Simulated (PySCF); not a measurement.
## Computed structure and properties of ThOS

System: ThOS (singlet); start: displaced along the imaginary mode (Cs). Method: PySCF 2.14.0, RKS TPSS, Th Stuttgart RSC 1997 with ECP60, O def2-SVP, S def2-SVP; non-relativistic Hamiltonian with scalar-relativistic core potentials where named; density fitting; no spin-orbit coupling.

Input of the relaxation:

```python
mol = gto.M(atom='''
Th     0.00270     0.03005     0.17806
O     -0.02236    -0.24900     2.05370
S     -0.00840    -0.09354    -2.31969''',
    basis={'Th': 'Stuttgart RSC 1997', 'O': 'def2-SVP', 'S': 'def2-SVP'},
    ecp={'Th': 'Stuttgart RSC 1997'},
    charge=0, spin=0)
mf = dft.RKS(mol, xc='TPSS')
mf.grids.atom_grid = (50, 194)  # f atoms: unpruned, at least (60, 302)
mf = mf.density_fit()  # fitting sets: Th AutoAux, O def2-universal-JKFIT, S def2-universal-JKFIT
mf.conv_tol = 1e-08; mf.max_cycle = 55
mf.kernel(dm0)  # dm0: converged density of the start geometry
# quasi-Newton relaxation in Cartesian coordinates to a largest gradient under 0.00045 Eh/bohr, steps kept in the point group
```

Run from Python with OMP_NUM_THREADS=2; the lines above give its settings. Where DIIS fails, smearing, a level shift and second-order steps follow.
It took 2.3 min on 2 threads of Intel(R) Xeon(R) Platinum 8259CL CPU @ 2.50GHz (Skylake/Cascade Lake) (shared host), from the converged density of the start.

Course of the relaxation:

```csv
step,energy above end (eV),largest force component within the symmetry (eV/Å)
0,0.4280,0.732
1,0.4075,0.311
2,0.3354,0.681
3,0.2052,0.499
4,0.1233,1.355
5,0.0765,1.020
6,0.0175,0.846
7,0.0076,0.391
8,0.0004,0.136
9,0.0000,0.017
10,0.0000,0.002
```

Relaxed geometry (Cs):

```xyz
3

Th    0.0573    0.6375    0.2405
O    -0.0519   -0.5778    1.6678
S    -0.0334   -0.3723   -1.9963
```

| contact | Å |
| --- | --- |
| Th1–O2 (O) | 1.878 |
| Th1–S3 (S) | 2.456 |

On the finer grid (75, 302):

```
HOMO                                                          : -5.06 eV
LUMO                                                          : -3.11 eV
Dipole about the centre of mass                               : 7.52 D
Set of Mulliken populations of Th1 outside the core potential : s 4.20, p 12.12, d 12.01, f 0.94
D3(BJ) dispersion energy (not in the energies)                : -0.112 eV
```

```csv
atom,Mulliken (e),Löwdin (e),spin (e)
Th1,0.73,-0.44,0.00
O2,-0.43,0.06,0.00
S3,-0.30,0.38,0.00
```

No frequency check is given for this geometry.

Rigid scan of O along the line from its metal:

```tsv
distance to O2 (Å)	energy (eV)
1.58	2.698
1.68	1.017
1.78	0.218
1.88	0.000
1.98	0.164
2.08	0.572
2.18	1.128
2.33	2.099
```

Rigid scan of S along the line from its metal:

| distance to S3 (Å) | energy (eV) |
| --- | --- |
| 2.16 | 1.209 |
| 2.26 | 0.472 |
| 2.36 | 0.104 |
| 2.46 | 0.000 |
| 2.56 | 0.081 |
| 2.66 | 0.290 |
| 2.76 | 0.585 |
| 2.91 | 1.120 |

One start shape was tried, so this needn't be the lowest isomer.
